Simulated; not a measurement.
C3H10Si2 can be A, `C[SiH]1C[SiH2]C1`, or B, `C=C([SiH3])C[SiH3]`.

Computed with an electronic-structure code on PBE0-D4/def2-TZVP structures; ΔE is electronic, products minus reactants. CBS: MP2 limit from def2 TZ/QZ plus the TZ coupled-cluster correction, frozen cores. Functionals use def2-TZVPP. B3LYP here is the variant with VWN-RPA as its local correlation; programs differ in this. Each species was taken in one conformer, which may not be the lowest.

Which isomer does CCSD(T)/CBS put lower? Give the gap. (Best estimate.)

Computed: A, by 149.2 kJ/mol.

Give E(B) − E(A) in kJ/mol with MP2/def2-TZVPP, CCSD/def2-TZVPP, B3LYP, B3LYP-D4, PBE0-D4, PBE-D4, CCSD(T)/def2-TZVPP. (Best estimate.)

The calculation gave: MP2/def2-TZVPP 157.1, CCSD/def2-TZVPP 143.7, B3LYP 134.7, B3LYP-D4 134.1, PBE0-D4 165.7, PBE-D4 155.9, CCSD(T)/def2-TZVPP 143.5. None reverses the order clearly.

Largest T1 diagnostic: 0.011.

From PBE to PBE0 (25 % exact exchange), in def2-TZVPP and without D4, E(B) − E(A) moves by +10.0 kJ/mol. In def2-TZVPP, CCSD(T) changes the Hartree–Fock value by +24.0 kJ/mol (the triples alone add −0.2 kJ/mol) and MP2 changes it by +37.5 kJ/mol.

Wall times of runs on species here (15 atoms): PBE-D4/def2-TZVPP single point (2 runs), 3 to 4 s each; CCSD(T)/def2-TZVPP single point (2 runs), 9.5 to 10 min each. They ran on 4 threads of AMD EPYC 7B13 or Intel Xeon Platinum 8488C. The hosts were shared, and the program was a development build.
